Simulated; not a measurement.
A set of 12 reactions (carbene extrusion), with CCSD(T)/CBS values in kJ/mol:

| reaction | ΔE |
| --- | --- |
| `C[CH](F)[GeH3]` → `F[CH2][GeH3]` + `[CH2]` (triplet) | 451.3 |
| `CO[SiH2]N[SiH3]` → `[CH2]` (triplet) + `O[SiH2]N[SiH3]` | 376.2 |
| `CC(C)CC(C)O` → `[CH2]` (triplet) + `CC(C)CCO` | 452.9 |
| `CB[NH][GaH2]` → `B[NH][GaH2]` + `[CH2]` (triplet) | 478.5 |
| `CC1=C(Cl)[SiH2]1` → `ClC1=C[SiH2]1` + `[CH2]` (triplet) | 456.0 |
| `C#CCCCCCC` → `C#CCCCCC` + `[CH2]` (triplet) | 435.1 |
| `CS[Si](O)(O)F` → `[CH2]` (triplet) + `O[Si](O)(F)S` | 423.7 |
| `CNC[SiH3]` → `[CH2]` (triplet) + `NC[SiH3]` | 409.9 |
| `C[SiH]1[SiH2]CS1` → `C1[SiH2][SiH2]S1` + `[CH2]` (triplet) | 481.5 |
| `CNC[SiH3]` → `[CH2]` (triplet) + `CN[SiH3]` | 351.7 |
| `C[O][In]([CH3])[OH]` → `[CH2]` (triplet) + `[CH3][In]([OH])[OH]` | 371.4 |
| `FC(Br)CI` → `FC(Br)I` + `[CH2]` (triplet) | 469.7 |

Isolated molecules relaxed with PBE0-D4/def2-TZVP; ΔE leaves out vibrations. CBS: MP2 limit from def2 TZ/QZ plus the TZ coupled-cluster correction, frozen cores. This one scheme is used for every species. DFT in def2-TZVPP. B3LYP here is the variant with VWN-RPA as its local correlation; programs differ in this. Triplets are unrestricted, without spin–orbit coupling. def2 core potentials past Kr. For Br, Ga, Ge, I, In outer-core shells are correlated without core-valence functions, which leaves a few kJ/mol of doubt a bond. Scalar relativity is left out up to krypton. One conformer a species, not always the lowest.

Give the mean, mean absolute and largest difference (level minus CCSD(T)/CBS, kJ/mol) for: PBE-D4, r2SCAN-D4, PBE0-D4, B2PLYP, PBE, r2SCAN, B3LYP, HF/def2-TZVPP, MP2/def2-TZVPP, CCSD/def2-TZVPP, CCSD(T)/def2-TZVPP, HF/def2-QZVPP, SCS-MP2/def2-QZVPP, CCSD/CBS(def2). (Estimate.)

The calculation gave: 
| level | mean | mean absolute | largest |
| --- | --- | --- | --- |
| PBE-D4 | 6.9 | 7.9 | 15.4 |
| r2SCAN-D4 | -22.0 | 22.0 | -31.1 |
| PBE0-D4 | -1.8 | 2.7 | -8.8 |
| B2PLYP | -10.1 | 10.1 | -15.6 |
| PBE | 0.2 | 4.3 | -13.7 |
| r2SCAN | -23.9 | 23.9 | -33.1 |
| B3LYP | -17.3 | 17.3 | -27.4 |
| HF/def2-TZVPP | -147.0 | 147.0 | -153.9 |
| MP2/def2-TZVPP | 1.1 | 1.7 | 4.2 |
| CCSD/def2-TZVPP | -22.5 | 22.5 | -25.8 |
| CCSD(T)/def2-TZVPP | -11.2 | 11.2 | -13.6 |
| HF/def2-QZVPP | -147.0 | 147.0 | -154.5 |
| SCS-MP2/def2-QZVPP | 9.3 | 9.3 | 11.1 |
| CCSD/CBS(def2) | -11.3 | 11.3 | -12.6 |

The largest T1 diagnostic in the set is 0.016, for `[CH3][In]([OH])[OH]` (customary mark 0.02).

CCSD(T)/CBS is a level of theory with its own doubt, and the functionals carry their triple-zeta basis error, so these figures describe this set and don't rank the functionals.

Wall-clock times of runs on species here (3 to 22 atoms): PBE-D4/def2-TZVPP single point (24 runs), 0.5 to 14 s each on 2 to 4 threads, plus one NVIDIA H100 GPU for 4 of the runs; PBE0-D4/def2-TZVPP single point (24 runs), 0.5 to 12 s each on 2 to 4 threads, plus one NVIDIA H100 GPU for 4 of the runs; CCSD(T)/def2-QZVPP single point, 5.5 s on 2 threads; MP2/def2-QZVPP single point (23 runs), 7.5 to 63 s each on 2 to 4 threads, plus one NVIDIA H100 GPU for 4 of the runs; CCSD(T)/def2-TZVPP single point (24 runs), 1 s to 25 min each on 2 to 4 threads, plus one NVIDIA H100 GPU for 4 of the runs; PBE0-D4/def2-TZVP vibrational analysis (18 runs), 1.9 s to 4.9 min each on 2 to 4 threads. They ran on various AMD EPYC, Arm Neoverse and Intel Xeon processors (where recorded). Some hosts and some GPUs were shared, so the times are rough. The program was a development build.
